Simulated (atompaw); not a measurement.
LDA (PW92) PAW (atompaw) dataset for nickel, scalar-relativistic all-electron reference.

The input file (atompaw 4.2.0.5):

```
Ni 28
LDA-PW scalarrelativistic loggrid 1500 logderivrange -4 5 226
4 4 3 0 0 0
4 0 0
4 1 0
3 2 8
0 0 0
c
c
c
v
c
c
v
v
2
3.00 2.45 2.45 3.00
y
-1.1
n
y
-0.5
n
y
-0.75
n
custom polynom vanderbiltortho besselshape
bessel
1.75
1.75
3.00
3.00
0.85
0.85
PWSCFOUT
UPFDX 0.0125d0 UPFXMIN -7.d0 UPFZMESH 28.d0
END
```

Command:

```bash
atompaw < Ni.input > Ni.log
```

Output (summary file):

```
Completed calculations for Ni (AE)

 Exchange-correlation type: LDA, Perdew-Wang correlation

 Radial integration grid is logarithmic
 r0 =   2.9784097E-04 h =   8.3395472E-03   n =      1500 rmax =   8.0000000E+01

 Scalar relativistic calculation

 AEatom converged in  24 iterations
   nz     =  28.00
   delta  =       3.180437652005E-17

 All Electron Orbital energies:
  n  l      occupancy      energy
  1  0      2.0000000E+00 -6.0379616E+02
  2  0      2.0000000E+00 -7.3445412E+01
  3  0      2.0000000E+00 -9.5752716E+00
  4  0      0.0000000E+00 -1.6049042E+00
  2  1      6.0000000E+00 -6.3476673E+01
  3  1      6.0000000E+00 -6.6924133E+00
  4  1      0.0000000E+00 -1.1063081E+00
  3  2      8.0000000E+00 -2.1101646E+00

 Total energy
   Total                    :    -3034.11746310577200

 ---
 Completed calculations for Ni (SC)

 Exchange-correlation type: LDA, Perdew-Wang correlation

 Radial integration grid is logarithmic
 r0 =   2.9784097E-04 h =   8.3395472E-03   n =      1500 rmax =   8.0000000E+01

 Scalar relativistic calculation

 SCatom converged in   1 iterations
   nz     =  28.00
   delta  =       8.106274801877E-18

 Valence Electron Orbital energies:
  n  l      occupancy      energy
   4  0      0.0000000E+00 -1.6049042E+00
   4  1      0.0000000E+00 -1.1063081E+00
   3  2      8.0000000E+00 -2.1101646E+00

 Total energy
   Total                    :    -3034.11746310601711
   Valence                  :     -178.23688616423777

 PAW parameters:
       lmax =            2
         rc =    3.0176839140733493
        irc =         1107
   rc_shape =    2.4497306057229720
    rc_vloc =    2.4497306057229720
    rc_core =    3.0176839140733493
   Vloc: truncated form - Vps(r)=A.sin(qr)/r for r<rc
   Projector type: polynomial pseudization + Vanderbilt ortho.
   Bessel compensation charge shape zeroed at   2.4497E+00

 Number of basis functions     6
 No.   n  nodes  l      Energy         Cp coeff         Occ
  1    4    3    0   -0.1604904E+01  0.4692911E+03  0.0000000E+00
  2  999    4    0   -0.1100000E+01  0.5265716E+01  0.0000000E+00
  3    4    2    1   -0.1106308E+01  0.5995016E+03  0.0000000E+00
  4  999    3    1   -0.5000000E+00  0.1899978E+02  0.0000000E+00
  5    3    0    2   -0.2110165E+01 -0.1839262E+01  0.8000000E+01
  6  999    1    2   -0.7500000E+00 -0.8923870E+01  0.0000000E+00

 Eigenvalues of overlap operator (in the basis of projectors):
    1        2.21004941E-02
    2        7.88706234E-02
    3        1.29489712E+00
    4        5.72815058E+01
    5        1.14441901E+02
    6        3.12817840E+02

 Orbital leakage outside PAW augmentation regions
   orb  is_core?  %out_of_sphere
   1 0    T           0.00
   2 0    T           0.00
   3 0    T           0.00
   4 0    F          18.44
   2 1    T           0.00
   3 1    T           0.00
   4 1    F          36.31
   3 2    F           0.52

 Summary of PAW energies
   Total valence energy     :   -178.23688708994780
   Smooth energy            :     91.19083966976649
   One center               :   -269.42772675971429
   Smooth kinetic           :     89.87347748863246
   Vloc energy              :      7.25281585945992
   Smooth exch-corr         :     -8.97795370101601
   One-center xc            :   -111.56639648274486
```

The run took about 1.6 s on one core of a shared server CPU.
